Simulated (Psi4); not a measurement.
CCl₃ (SMILES Cl[C-](Cl)Cl), charge -1, singlet, at a GFN2-xTB geometry (a gas-phase anion, which may not be bound at this level).

Input for Psi4:
```
memory 2 GB

molecule {
-1 1
C    -0.01109338   -0.01005188    0.65819826
Cl    0.00076126    1.66832402   -0.05198398
Cl    1.44532711   -0.83228868   -0.06582593
Cl   -1.44217306   -0.83248762   -0.11449536
}

set {
  basis 6-311g**
  scf_type pk
  puream true
  d_convergence 1e-8
}

energy('scf')
print_variables()
```

### Question
What does this run give for the number of basis functions, total energy, nuclear repulsion energy?

### Answer

```
Quantity                           Value
-------------------------  -------------
number of basis functions             96
total energy               -1416.3597 Eh
nuclear repulsion energy     247.7184 Eh
```

A gas-phase anion may not be bound at this level; its values then depend on the basis.
